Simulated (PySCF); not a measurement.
Field gradients from PBE0/pcSseg-1 densities (PySCF, non-relativistic) at GFN2-xTB geometries, isolated species, one conformer each; χzz is the principal value of largest magnitude, with Q(14N) = 0.02044 b, Q(17O) = −0.0256 b. GFN2-xTB bond lengths can be off by several hundredths of an ångström, more for odd bonds, and the gradients follow them. A larger basis could move these couplings by a tenth or more.

Q: These 14N couplings (χzz in MHz, η) are listed in rising order: (-5.810, 0.18); (-5.398, 0.34); (-4.674, 0.15); (-4.463, 0.35); (-4.075, 0.41); (-3.273, 0.49). Assign them to: the silicon-bound nitrogen of `N[Si@H](O[SiH3])O[SiH2]O`; the nitrogen bonded to P and 2 H of `CC1=C(C)P1N`; the silicon-bound nitrogen of `C=CC[Si@@](N)(C[SiH3])O[SiH3]`; the nitrogen bonded to 2 C and P of `CN(C)P1C=C1`; the nitrogen bridging silicon atoms of `CC[C@@H]1C[SiH2]N[Si@@H]1O[SiH3]`; the silicon-bound nitrogen of `[SiH3]O[SiH2][SiH2]N1CCCC1`.

A: -5.810 MHz, η 0.18: the nitrogen bonded to 2 C and P of `CN(C)P1C=C1`; -5.398 MHz, η 0.34: the silicon-bound nitrogen of `[SiH3]O[SiH2][SiH2]N1CCCC1`; -4.674 MHz, η 0.15: the nitrogen bonded to P and 2 H of `CC1=C(C)P1N`; -4.463 MHz, η 0.35: the silicon-bound nitrogen of `C=CC[Si@@](N)(C[SiH3])O[SiH3]`; -4.075 MHz, η 0.41: the silicon-bound nitrogen of `N[Si@H](O[SiH3])O[SiH2]O`; -3.273 MHz, η 0.49: the nitrogen bridging silicon atoms of `CC[C@@H]1C[SiH2]N[Si@@H]1O[SiH3]`.

Question: Rank these 17O sites by the size of the quadrupole coupling, smallest first.
A. O8 (silyl ether oxygen) in `[CH3:1][CH2:2][NH:3][C:4](=[O:5])[Si@H:6]([NH2:7])[O:8][CH3:9]`
B. The siloxane oxygen of `[SiH3]O[SiH2][SiH2]N1CCCC1`
C. O7 (silanol oxygen) in `[NH2:1][Si@H:2]([O:3][SiH3:4])[O:5][SiH2:6][OH:7]`
D. The siloxane oxygen of `CC[C@@H]1C[SiH2]N[Si@@H]1O[SiH3]`
E. The silyl ether oxygen of `CCO[SiH2]N([SiH3])[SiH]1CC1`
F. The siloxane oxygen of `C=CC[Si@@](N)(C[SiH3])O[SiH3]`

Answer: D (6.175 MHz), F (6.459 MHz), B (7.027 MHz), C (9.022 MHz), E (9.906 MHz), A (10.37 MHz).

All sites together:

```tsv
nucleus	site	Vzz (au)	η	χzz (MHz)
14N	the silicon-bound nitrogen of N[Si@H](O[SiH3])O[SiH2]O	-0.848	0.41	-4.075
14N	the nitrogen bonded to P and 2 H of CC1=C(C)P1N	-0.973	0.15	-4.674
14N	the silicon-bound nitrogen of C=CC[Si@@](N)(C[SiH3])O[SiH3]	-0.929	0.35	-4.463
14N	the nitrogen bonded to 2 C and P of CN(C)P1C=C1	-1.210	0.18	-5.810
14N	the nitrogen bridging silicon atoms of CC[C@@H]1C[SiH2]N[Si@@H]1O[SiH3]	-0.682	0.49	-3.273
14N	the silicon-bound nitrogen of [SiH3]O[SiH2][SiH2]N1CCCC1	-1.124	0.34	-5.398
17O	the silyl ether oxygen of CCO[SiH2]N([SiH3])[SiH]1CC1	1.647	0.44	-9.906
17O	the siloxane oxygen of CC[C@@H]1C[SiH2]N[Si@@H]1O[SiH3]	1.027	0.04	-6.175
17O	the siloxane oxygen of [SiH3]O[SiH2][SiH2]N1CCCC1	1.168	0.05	-7.027
17O	O8 (silyl ether oxygen) in [CH3:1][CH2:2][NH:3][C:4](=[O:5])[Si@H:6]([NH2:7])[O:8][CH3:9]	1.724	0.45	-10.37
17O	O7 (silanol oxygen) in [NH2:1][Si@H:2]([O:3][SiH3:4])[O:5][SiH2:6][OH:7]	1.500	0.45	-9.022
17O	the siloxane oxygen of C=CC[Si@@](N)(C[SiH3])O[SiH3]	1.074	0.16	-6.459
```

Cost: 8 timed runs behind this (PBE0/pcSseg-1 NMR shielding; inputs of 14 to 24 atoms) needed 12 s to 3.3 min of wall time each (median 2.1 min), on one thread of Arm Neoverse N1 or Intel Xeon at 2.5 GHz (where recorded). Some hosts were shared with other jobs.
